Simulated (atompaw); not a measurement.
**Pseudopotential generation for lead: PAW (atompaw), PBE, scalar-relativistic.**

```
Element                 : Pb (Z = 82)
Generator               : atompaw 4.2.0.5
Type                    : PAW
Functional              : PBE
Relativity              : scalar-relativistic
Frozen core             : [Xe] 4f14 5d10
Valence charge          : 4
Reference configuration : 6s1.75 6p2.25
Partial waves           : 6s (bound): rc 2.40 bohr; 6s channel at 3.2 Ry: rc 2.40 bohr; 6p (bound): rc 3.00 bohr; 6p channel at 1 Ry: rc 3.00 bohr; 6d channel at 0.2 Ry: rc 3.00 bohr; 6d channel at 1 Ry: rc 3.00 bohr
Local potential         : troulliermartins scheme with l = 3 at 0 Ry, radius 2.95 bohr
Core correction         : smooth core density matched at 1.55 bohr
Augmentation charge     : sinc compensation charge, radius 2.25 bohr; PAW radius 3.00 bohr; waves and projectors: custom polynom vanderbiltortho
```

Calculated quality:

- Cutoffs needed: 6 Ry and 10 Ry (the cutoffs (Ry, on a coarse ladder) from which the occupation-weighted sum of valence levels, in a spherical-Bessel basis at the reference potential, stays within 10 and 1 mRy of its value at 400 Ry)
- Ghost test: ghost state, extra bound levels that the all-electron valence spectrum of the same l lacks: d at -16.3 eV; a true bound ghost makes a file unfit for plane-wave use (spherical-Bessel basis up to 400 Ry, 20 bohr box)
- Lowest eigenvalue of the overlap operator: 0.04 (s channel)
- Overlap eigenvalues printed by atompaw (projector basis): 9.61e-05, 0.0202, 1.77, 10, 304, 4.89e+03
- Share of each valence orbital outside the PAW sphere: 6s 17 %, 6p 53 %

Generation and tests took about 14 s on one core of a shared server CPU.
